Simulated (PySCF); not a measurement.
Isomers of C2H8OSi.

All values: CAM-B3LYP/def2-SVPD (PySCF) at PBE0-D3(BJ)/def2-SVP geometries, gas phase, one conformer each. Core orbitals are frozen in the response; Δα² is half the sum of the squared differences of the principal polarisabilities.

Problem. Rank by HOMO–LUMO gap, highest first.
A. `[CH3:1][SiH:2]([CH3:3])[OH:4]` with C1–Si2–O4–H 64°
B. `[CH3:1][O:2][CH2:3][SiH3:4]` with C1–O2–C3–Si4 179°
C. `[OH:1][CH2:2][CH2:3][SiH3:4]` with H–O1–C2–C3 -61°, O1–C2–C3–Si4 -46°

Solution. A (10.66 eV), C (10.50 eV), B (10.29 eV).

Problem. Rank by polarisability anisotropy Δα, highest first.
A. `[CH3:1][SiH:2]([CH3:3])[OH:4]` with C1–Si2–O4–H 64° (dimethylsilanol)
B. `[CH3:1][O:2][CH2:3][SiH3:4]` with C1–O2–C3–Si4 179°
C. `[CH3:1][CH2:2][SiH2:3][OH:4]` with C1–C2–Si3–O4 177°, C2–Si3–O4–H 60°
D. `[CH3:1][CH2:2][O:3][SiH3:4]` with C1–C2–O3–Si4 180°

Solution. B (2.34 Å³), D (1.87 Å³), C (1.46 Å³), A (1.05 Å³).

Problem. Rank by mean static polarisability, highest first.
A. `[CH3:1][SiH:2]([CH3:3])[OH:4]` with C1–Si2–O4–H 64° (dimethylsilanol)
B. `[CH3:1][O:2][CH2:3][SiH3:4]` with C1–O2–C3–Si4 179°
C. `[CH3:1][CH2:2][O:3][SiH3:4]` with C1–C2–O3–Si4 180°

Solution. B (8.94 Å³), C (8.57 Å³), A (8.31 Å³).

All values together:

```csv
SMILES,μ (D),HOMO (eV),LUMO (eV),α (Å³),Δα (Å³),ΔSCF removal energy (eV)
CCO[SiH3],1.08,-9.50,1.13,8.57,1.87,10.39
OCC[SiH3],1.99,-9.57,0.93,8.74,1.42,10.53
C[SiH](C)O,1.20,-9.67,0.99,8.31,1.05,10.59
CC[SiH2]O,1.85,-9.54,0.82,8.37,1.46,10.42
COC[SiH3],1.57,-9.13,1.17,8.94,2.34,10.06
CO[SiH2]C,0.37,-9.40,1.34,8.47,1.93,10.32
```

Conformers: `[CH3:1][CH2:2][O:3][SiH3:4]` with C1–C2–O3–Si4 180°; `[OH:1][CH2:2][CH2:3][SiH3:4]` with H–O1–C2–C3 -61°, O1–C2–C3–Si4 -46°; `[CH3:1][SiH:2]([CH3:3])[OH:4]` with C1–Si2–O4–H 64°; `[CH3:1][CH2:2][SiH2:3][OH:4]` with C1–C2–Si3–O4 177°, C2–Si3–O4–H 60°; `[CH3:1][O:2][CH2:3][SiH3:4]` with C1–O2–C3–Si4 179°; `[CH3:1][O:2][SiH2:3][CH3:4]` with C1–O2–Si3–C4 180°.

Problem. By how much does the ΔSCF value exceed −ε(HOMO) over the species that have both?

Solution. By 0.89 to 0.96 eV, 0.92 eV on average, over 6 species.

Timing: 6 timed runs behind this (TDDFT CAM-B3LYP/def2-SVPD; inputs of 12 atoms) took 35 to 87 s of wall time each (median 46 s), on one thread (processor not recorded).
